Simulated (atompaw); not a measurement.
## Pseudopotential generation for Hf: PAW (atompaw), PBE, scalar-relativistic.

The input file (atompaw 4.2.0.5):

```
Hf 72
GGA-PBE scalarrelativistic loggrid 2001 logderivrange -7 5 301
6 6 5 4 0 0
6 0 1
6 1 0
5 2 2
0 0 0
c
c
c
c
v
v
c
c
c
v
v
c
c
v
v
3
2.65 2.30 2.20 2.10
n
n
y
0.3
n
y
-1.35
n
custom polynom vanderbiltortho besselshape
bessel
1.75
2.65
1.55
2.65
2.65
2.65
0.60
0.60
PWSCFOUT
UPFDX 0.0125d0 UPFXMIN -7.d0 UPFZMESH 72.d0
END
```

Command:

```bash
atompaw < Hf.input > Hf.log
```

The program printed (summary file):

```
Completed calculations for Hf (AE)

 Exchange-correlation type: GGA, Perdew-Burke-Ernzerhof

 Radial integration grid is logarithmic
 r0 =   9.4764859E-05 h =   6.8230699E-03   n =      2001 rmax =   8.0000000E+01

 Scalar relativistic calculation

 AEatom converged in  52 iterations
   nz     =  72.00
   delta  =       6.218494331228E-15

 All Electron Orbital energies:
  n  l      occupancy      energy
  1  0      2.0000000E+00 -4.7991246E+03
  2  0      2.0000000E+00 -8.2115552E+02
  3  0      2.0000000E+00 -1.8749670E+02
  4  0      2.0000000E+00 -3.8181536E+01
  5  0      2.0000000E+00 -5.4347906E+00
  6  0      1.0000000E+00 -8.0667153E-01
  2  1      6.0000000E+00 -7.2102573E+02
  3  1      6.0000000E+00 -1.5758833E+02
  4  1      6.0000000E+00 -2.8371538E+01
  5  1      6.0000000E+00 -3.1247565E+00
  6  1      0.0000000E+00 -4.6737540E-01
  3  2      1.0000000E+01 -1.2221271E+02
  4  2      1.0000000E+01 -1.5699591E+01
  5  2      2.0000000E+00 -6.7667002E-01
  4  3      1.4000000E+01 -1.7466250E+00

 Total energy
   Total                    :   -30155.84790209005587

 ---
 Completed calculations for Hf (SC)

 Exchange-correlation type: GGA, Perdew-Burke-Ernzerhof

 Radial integration grid is logarithmic
 r0 =   9.4764859E-05 h =   6.8230699E-03   n =      2001 rmax =   8.0000000E+01

 Scalar relativistic calculation

 SCatom converged in   4 iterations
   nz     =  72.00
   delta  =       4.520960384935E-16

 Valence Electron Orbital energies:
  n  l      occupancy      energy
   5  0      2.0000000E+00 -5.4347906E+00
   6  0      1.0000000E+00 -8.0667153E-01
   5  1      6.0000000E+00 -3.1247565E+00
   6  1      0.0000000E+00 -4.6737540E-01
   5  2      2.0000000E+00 -6.7667002E-01
   4  3      1.4000000E+01 -1.7466250E+00

 Total energy
   Total                    :   -30155.84790206073012
   Valence                  :    -1151.55997961800676

 PAW parameters:
       lmax =            3
         rc =    2.6572195560737648
        irc =         1502
   rc_shape =    2.3024881329708089
    rc_vloc =    2.2101274777458118
    rc_core =    2.1070452476132338
   Vloc: truncated form - Vps(r)=A.sin(qr)/r for r<rc
   Projector type: polynomial pseudization + Vanderbilt ortho.
   Bessel compensation charge shape zeroed at   2.3025E+00

 Number of basis functions     8
 No.   n  nodes  l      Energy         Cp coeff         Occ
  1    5    4    0   -0.5434791E+01 -0.2081684E+00  0.2000000E+01
  2    6    5    0   -0.8066715E+00  0.5947380E+01  0.1000000E+01
  3    5    3    1   -0.3124757E+01 -0.1726542E+00  0.6000000E+01
  4    6    4    1   -0.4673754E+00  0.1946395E+02  0.0000000E+00
  5    5    2    2   -0.6766700E+00  0.1433360E+03  0.2000000E+01
  6  999    3    2    0.3000000E+00  0.3709783E+01  0.0000000E+00
  7    4    0    3   -0.1746625E+01 -0.6545697E+01  0.1400000E+02
  8  999    1    3   -0.1350000E+01 -0.2381384E+02  0.0000000E+00

 Eigenvalues of overlap operator (in the basis of projectors):
    1        1.38319176E-01
    2        3.50752022E-01
    3        5.42251338E-01
    4        1.15883121E+00
    5        1.93284318E+01
    6        1.04426512E+02
    7        2.69492848E+02
    8        3.05395034E+02

 Orbital leakage outside PAW augmentation regions
   orb  is_core?  %out_of_sphere
   1 0    T           0.00
   2 0    T           0.00
   3 0    T           0.00
   4 0    T           0.00
   5 0    F           0.19
   6 0    F          67.36
   2 1    T          -0.00
   3 1    T           0.00
   4 1    T           0.00
   5 1    F           1.43
   6 1    F          88.45
   3 2    T           0.00
   4 2    T           0.00
   5 2    F          29.17
   4 3    F           0.15

 Summary of PAW energies
   Total valence energy     :  -1151.55998212593568
   Smooth energy            :    504.60046679824455
   One center               :  -1656.16044892418017
   Smooth kinetic           :    549.77878079233358
   Vloc energy              :    -11.50861404668499
   Smooth exch-corr         :    -45.92911105646097
   One-center xc            :   -568.89033772644859
```

The run took about 35 s on one core of a shared server CPU.
